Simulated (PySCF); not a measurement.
# Peak assignment

Geometry:
| atom | x (Å) | y (Å) | z (Å) |
| --- | --- | --- | --- |
| C1 | 2.646 | 0.497 | -1.241 |
| O2 | 1.546 | 0.748 | -0.399 |
| Si3 | 0.590 | -0.243 | 0.439 |
| Cl4 | 1.683 | -1.482 | 1.621 |
| C5 | -0.581 | 0.904 | 1.408 |
| O6 | -1.678 | 1.274 | 0.580 |
| C7 | -2.368 | 0.201 | 0.028 |
| O8 | -1.713 | -0.450 | -1.012 |
| C9 | -0.644 | -1.293 | -0.586 |
| H10 | 3.196 | 1.432 | -1.345 |
| H11 | 2.303 | 0.164 | -2.221 |
| H12 | 3.296 | -0.265 | -0.808 |
| H13 | -0.122 | 1.846 | 1.708 |
| H14 | -0.967 | 0.411 | 2.313 |
| H15 | -3.275 | 0.625 | -0.411 |
| H16 | -2.635 | -0.528 | 0.821 |
| H17 | -0.225 | -1.705 | -1.506 |
| H18 | -1.061 | -2.131 | -0.008 |

Rapidly exchanging positions averaged, non-relativistic Hamiltonian, one computed conformer, no solvent. Shielding tensors at PBE0/pcSseg-1 (GIAO); geometry: GFN2-xTB; PySCF.

Referencing at the same level of theory: TMS for 13C (186.93 ppm) and 1H (31.72 ppm).

Task: Assign these signals to the numbered atoms. 13C{1H} NMR (computed): δ 99.8, 68.2, 52.6.

Result: 
| δ (ppm) | atoms | environment | reason |
| --- | --- | --- | --- |
| 99.8 | C7 | sp3 carbon bearing two oxygens | 2 electronegative neighbours deshield it |
| 68.2 | C5/C9 | sp3 CH2 bonded to O and Si | the inductive effect lowers its shielding |
| 52.6 | C1 | methyl carbon bonded to O | deshielded by the electronegative neighbour |

Task: Assign these signals to the numbered atoms. 1H NMR (500 MHz, computed): δ 5.11 (m, 1H), 4.44 (m, 1H), 4.20 (m, 2H), 3.95 (s, 3H), 3.63 (m, 2H).

Result: 
5.11 → H15, hydrogen on an sp3 carbon bearing two oxygens: its carbon carries O, hence the downfield position
4.44 → H16, hydrogen on an sp3 carbon bearing two oxygens
4.20 → H13/H17, hydrogen on an sp3 CH2 bonded to O and Si: its carbon carries O, an electronegative neighbour
3.95 → H10/H11/H12, hydrogen on a methyl carbon bonded to O: its carbon carries O, which withdraws density
3.63 → H14/H18, hydrogen on an sp3 CH2 bonded to O and Si: its carbon carries O, an electronegative neighbour

Shifts are as computed. Against solution values, carbons near 30 ppm lie about +3 ppm off and those near 130 ppm about +5 ppm. Of 1211 compounds with measured shifts, 218 miss one by over three times the rms of a fit or turn the order of signals round; such compounds aren't used in these exercises. Multiplicities follow the n + 1 count of equivalent neighbours, as no J values were calculated; m marks all less simple cases, F and P coupling included.

The PBE0/pcSseg-1 NMR shielding run behind this (18 atoms in its input) took 38 s (wall time) on one thread of Intel Xeon 6975P-C, with a peak memory of 0.96 GiB. The host was shared with other jobs.
